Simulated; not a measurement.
All-electron atom: the plutonium ion Pu2+ in [Rn] 5f6. Method: scalar-relativistic Kohn-Sham, PBE, spin-polarised, spherical densities, finite nucleus; open shells are filled with parallel spins first (spin-orbit coupling, left out, can overturn this in heavy ions); Fermi nuclear charge, rms radius 5.8948 fm; computed with a radial shooting solver on a logarithmic mesh with Libxc functionals.

Unscreened Slater integrals over Kohn-Sham orbitals (hartree). They are taken over the spin-up orbitals.

integral,value
"F0(5f,5f)",0.67208
"F2(5f,5f)",0.32731
"F4(5f,5f)",0.21113
"F6(5f,5f)",0.15404
"F0(5f,6p)",0.56509
"F2(5f,6p)",0.25809
"G2(5f,6p)",0.18426
"G4(5f,6p)",0.13337
"F0(5f,6s)",0.64694
"G3(5f,6s)",0.21275
"F0(5f,5d)",0.80871
"F2(5f,5d)",0.37066
"F4(5f,5d)",0.23528
"G1(5f,5d)",0.43161
"G3(5f,5d)",0.26552
"G5(5f,5d)",0.18903
"F0(6p,6p)",0.51374
"F2(6p,6p)",0.28086
"F0(6p,6s)",0.56249
"G1(6p,6s)",0.34845
"F0(6p,5d)",0.62854
"F2(6p,5d)",0.20654
"G1(6p,5d)",0.060373
"G3(6p,5d)",0.057526
"F0(6s,6s)",0.63575
"F0(6s,5d)",0.74932
"G2(6s,5d)",0.12954
"F0(5d,5d)",1.0633
"F2(5d,5d)",0.56340
"F4(5d,5d)",0.38382

Derived for the open shells (J is the average intra-shell exchange parameter used in DFT+U). 5f: F4/F2 = 0.645, F6/F2 = 0.471, J = (286 F2 + 195 F4 + 250 F6)/6435 = 0.02693 hartree.

Timing: the calculation behind this took 0.37 s of wall time on one thread (processor not recorded).
